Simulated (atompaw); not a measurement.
**PBE PAW (atompaw) dataset for Cs (Z = 55), scalar-relativistic all-electron reference.**

```json
{"Element": "caesium", "Generator": "atompaw 4.2.0.5", "Type": "PAW", "Functional": "PBE", "Relativity": "scalar-relativistic", "Frozen core": "[Xe]", "Valence charge": "1", "Reference configuration": "5d0 6s1 6p0", "Partial waves": "6s (bound): rc 3.00 bohr; 6s channel at 2.4 Ry: rc 3.00 bohr; 6p (bound, empty): rc 3.00 bohr; 6p channel at 0.45 Ry: rc 3.00 bohr; 5d (bound, empty): rc 3.00 bohr; 5d channel at 2.85 Ry: rc 3.00 bohr", "Local potential": "troulliermartins scheme with l = 3 at 0 Ry, radius 2.25 bohr", "Core correction": "smooth core density matched at 1.75 bohr", "Augmentation charge": "sinc compensation charge, radius 2.60 bohr; PAW radius 3.00 bohr; waves and projectors: custom rrkj gramschmidtortho"}
```

All-electron outer shells of the reference configuration (PBE, scalar-relativistic, ld1.x):

| shell | level (eV) | outermost node (bohr) | outermost maximum (bohr) |
| --- | --- | --- | --- |
| 5s | -26.73 | 0.82 | 1.54 |
| 5p | -13.52 | 0.89 | 1.79 |
| 6s | -2.09 | 2.11 | 4.80 |
| 6p | -0.74 | 2.61 | 6.72 |
| 5d | -0.38 | 1.06 | 3.51 |

Question: Does this generation succeed?

Answer: No. atompaw 4.2.0.5 stopped with "atompaw: The overlap operator has at least one negative eigenvalue!": the overlap operator built from these waves and projectors is not positive definite.

Time and hardware: the atompaw run behind this lasted 7.3 s of wall time on one thread (processor not recorded).
